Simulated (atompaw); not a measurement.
# Hg (Z = 80) PAW (atompaw): all-electron and pseudo phase curves

atompaw 4.2.0.5 input, output lines left out:

```
Hg 80
GGA-PBE scalarrelativistic loggrid 2001 logderivrange -12 5 426
6 6 5 4 0 0
6 0 0
6 1 0
0 0 0
c
c
c
c
v
v
c
c
c
v
v
c
c
v
c
3
2.15 1.55 1.60 2.15
n
n
y
1.45
n
y
0.35
y
0.8
n
custom rrkj gramschmidtortho sinc
bessel
1.65
2.15
1.45
2.15
2.15
1.75
2.15
2.15
```

The phase is arctan(r·u′/u) with u = r·R(r), unwrapped; energies in Ry, scanned from -12 to 5 Ry. A pole is an energy at which the radial function vanishes at the test radius. The pseudo phase is shifted by a multiple of π to meet the all-electron one at the reference energy, and phase errors are pseudo minus all-electron; the curves can meet again beyond the range given. Levels narrower than the energy grid can be missing from the lists of poles.

```csv
channel,radius (bohr),reference energy (Ry),"poles, all-electron","poles, pseudo",unbroken range about the reference energy with phases within 0.05 rad,phase error 1 Ry above the reference energy (rad)
s,2.15,-1.72,"-10.06, 2.09","-10.06, 1.85",below 4.1,-0.004
p,2.15,-1.09,"-6.17, 4.59","-6.17, 3.88",below 4.9,-0.015
d,2.15,-2.12,-1.43,-1.42,the whole range,+0.001
f,2.15,0.35,"-8.46, 3.59",3.62,above -8.4,+0.000
```

Phases in the d channel:

```
E (Ry)  all-electron  pseudo
-12.00         1.427   1.428
-11.76         1.425   1.426
-11.52         1.424   1.424
-11.28         1.422   1.423
-11.04         1.420   1.421
-10.80         1.418   1.419
-10.56         1.416   1.417
-10.32         1.414   1.414
-10.08         1.411   1.412
 -9.84         1.409   1.410
 -9.60         1.407   1.407
 -9.36         1.404   1.405
 -9.12         1.401   1.402
 -8.88         1.398   1.399
 -8.64         1.395   1.396
 -8.40         1.392   1.393
 -8.16         1.389   1.390
 -7.92         1.385   1.386
 -7.68         1.381   1.382
 -7.44         1.377   1.378
 -7.20         1.373   1.374
 -6.96         1.368   1.369
 -6.72         1.363   1.364
 -6.48         1.357   1.358
 -6.24         1.351   1.352
 -6.00         1.344   1.345
 -5.76         1.336   1.338
 -5.52         1.328   1.329
 -5.28         1.318   1.320
 -5.04         1.308   1.309
 -4.80         1.295   1.296
 -4.56         1.280   1.281
 -4.32         1.262   1.263
 -4.08         1.239   1.241
 -3.84         1.210   1.212
 -3.60         1.171   1.173
 -3.36         1.115   1.117
 -3.12         1.026   1.028
 -2.88         0.863   0.865
 -2.64         0.497   0.500
 -2.40        -0.320  -0.319
 -2.16        -1.038  -1.038
 -1.92        -1.340  -1.340
 -1.68        -1.483  -1.483
 -1.44        -1.567  -1.567
 -1.20        -1.624  -1.623
 -0.96        -1.666  -1.666
 -0.72        -1.702  -1.701
 -0.48        -1.733  -1.732
 -0.24        -1.762  -1.761
  0.00        -1.790  -1.790
  0.24        -1.820  -1.819
  0.48        -1.851  -1.851
  0.72        -1.886  -1.886
  0.96        -1.926  -1.926
  1.20        -1.973  -1.973
  1.44        -2.031  -2.031
  1.68        -2.105  -2.105
  1.92        -2.203  -2.202
  2.16        -2.335  -2.333
  2.40        -2.521  -2.516
  2.64        -2.779  -2.767
  2.88        -3.109  -3.087
  3.12        -3.459  -3.429
  3.36        -3.756  -3.724
  3.60        -3.977  -3.946
  3.84        -4.133  -4.105
  4.08        -4.246  -4.220
  4.32        -4.328  -4.304
  4.56        -4.392  -4.369
  4.80        -4.441  -4.419
```

Run time: the atompaw run behind this needed 28 s on one thread (processor not recorded).
